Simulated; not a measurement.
Frontier orbitals of C$_{2}$H$_{9}$ClGaP, SMILES `[CH3][Ga-]([CH3])([PH3+])[Cl]`.

Charge 0, multiplicity 1. Correlated methods include outer-core shells of Ga, which these sets cover unevenly. Scalar relativity is left out up to krypton. All single points use the PBE0-D4/def2-TZVP geometry. It is one conformer, not always the lowest. Basis def2-TZVPP.

| functional | HOMO (eV) | LUMO (eV) | gap (eV) |
| --- | --- | --- | --- |
| LDA (SPW92) | -6.25 | -1.17 | 5.08 |
| PBE | -6.10 | -1.04 | 5.06 |
| B97M-V | -6.46 | -0.96 | 5.50 |
| PBE0 | -7.35 | -0.15 | 7.20 |
| B3LYP | -7.12 | -0.38 | 6.74 |
| r2SCANh | -6.84 | -0.46 | 6.38 |
| ωB97M-V | -9.57 | 1.63 | 11.20 |

Against PBE, PBE0 changes HOMO and LUMO by −1.25 and +0.89 eV, ωB97M-V by −3.46 and +2.67 eV. A gap of 5.06 eV thus becomes 11.20 eV for the same molecule, so an orbital gap means little without its functional. A positive LUMO is unbound and depends on the basis.

B3LYP here is the variant with VWN-RPA as its local correlation; programs differ in this.

Wall times of runs on this molecule (14 atoms): PBE0-D4/def2-TZVPP single point, 8 s; B97M-V/def2-TZVPP single point, 20 s; PBE0-D4/def2-TZVP relaxation, 3.1 min; PBE0-D4/def2-TZVP vibrational analysis, 7.1 min. They ran on 4 threads of Arm Neoverse V2. The hosts were shared, so the times are rough. The program was a development build.
